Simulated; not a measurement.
Reactions of CH6BClSi, SMILES `CB([SiH3])Cl`.

Program: an electronic-structure code. Geometries: PBE0-D4/def2-TZVP. ΔE: electronic, gas phase. CCSD(T)/CBS adds triple-zeta CCSD(T) − MP2 to the extrapolated MP2 energy (def2 sets, frozen cores). This one scheme is used for every species. Functionals use def2-TZVPP. B3LYP here is the variant with VWN-RPA as its local correlation; programs differ in this. Triplets are unrestricted, without spin–orbit coupling. For Ge outer-core shells are correlated without core-valence functions, which leaves a few kJ/mol of doubt a bond. Scalar relativity is left out up to krypton. One conformer a species, not always the lowest.

```
                                                                       reaction  CCSD(T)/CBS(def2) (eV)
`CB([SiH3])Cl` + `F[Si]([SiH3])(Cl)Cl` → `CB(Cl)Cl` + `F[Si]([SiH3])([SiH3])Cl`                    0.00
                                 `CB([SiH3])Cl` + `C=N` → `C=NB(C)[SiH3]` + HCl                   -0.20
                        `CB([SiH3])Cl` + `OC(F)Cl` → `OC(F)B([SiH3])Cl` + `CCl`                       ?
                                 `CB([SiH3])Cl` + CH₃NH₂ → `CNB(C)[SiH3]` + HCl                   -0.52
                                                `CB([SiH3])Cl` → `BC([SiH3])Cl`                    1.54
        `CB([SiH3])Cl` + `C=C[SiH2][GeH3]` → `C=CB(C)[SiH3]` + `Cl[SiH2][GeH3]`                       ?
                                       `CB([SiH3])Cl` + HCl → `CB(Cl)Cl` + SiH₄                   -1.12
                               `CB([SiH3])Cl` → `[SiH3]BCl` + `[CH2]` (triplet)                    5.08
                      `CB([SiH3])Cl` + `C=C=C(N)F` → `C=C=C(F)N[SiH3]` + `CBCl`                   -0.73
                                     `CB([SiH3])Cl` + NH₃ → `CB(N)[SiH3]` + HCl                       ?
```

**Question.** Fill in the missing values. (An estimate is asked.)

**Answer.** The calculation gave: `CB([SiH3])Cl` + `OC(F)Cl` → `OC(F)B([SiH3])Cl` + `CCl`: +0.46 eV; `CB([SiH3])Cl` + `C=C[SiH2][GeH3]` → `C=CB(C)[SiH3]` + `Cl[SiH2][GeH3]`: -0.11 eV; `CB([SiH3])Cl` + NH₃ → `CB(N)[SiH3]` + HCl: -0.41 eV.

Largest T1 diagnostic: 0.015, for `C=NB(C)[SiH3]`.

Wall-clock times of runs on species here (2 to 15 atoms): PBE0-D4/def2-TZVPP single point (24 runs), 0.2 to 7.5 s each on 2 to 4 threads; PBE0-D4/def2-TZVP relaxation (24 runs), 0.65 s to 4.2 min each on 2 to 4 threads; CCSD(T)/def2-TZVPP single point (24 runs), 0.25 s to 17 min each on 2 to 4 threads, plus one NVIDIA H100 GPU for one of the runs; PBE0-D4/def2-TZVP vibrational analysis (19 runs), 1.5 s to 7.9 min each on 2 to 4 threads. They ran on various AMD EPYC, Arm Neoverse and Intel Xeon processors (where recorded). Some hosts and some GPUs were shared, so the times are rough. The program was a development build.
